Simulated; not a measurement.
Z-matrix (Å, degrees):
```
Si
O 1 1.6468
H 2 0.9601 1 118.46
O 1 1.6537 2 110.50 3 -51.42
H 4 0.9591 1 117.94 2 117.56
H 1 1.4873 2 110.48 3 66.96
C 1 1.8510 6 112.42 4 121.58
H 7 1.0916 1 110.97 6 63.99
H 7 1.0917 8 108.40 1 121.90
H 7 1.0920 8 108.12 9 117.04
```
Charge 0, spin multiplicity 1.

Computed with frozen-core CCSD(T)/cc-pVTZ // B3LYP-D3(BJ)/def2-TZVP run with an electronic-structure code.

```yaml
HF energy: -480.22753 Ha
MP2 correlation energy: -0.78725 Ha
```

### Question
Estimate the CCSD correlation energy, the (T) correction, the total energy and the T1 diagnostic.

### Answer

| Item | Value |
|---|---|
| CCSD correlation energy | -0.81593 Ha |
| (T) correction | -0.02840 Ha |
| CCSD(T) total energy | -481.07186 Ha |
| T1 diagnostic | 0.011 |
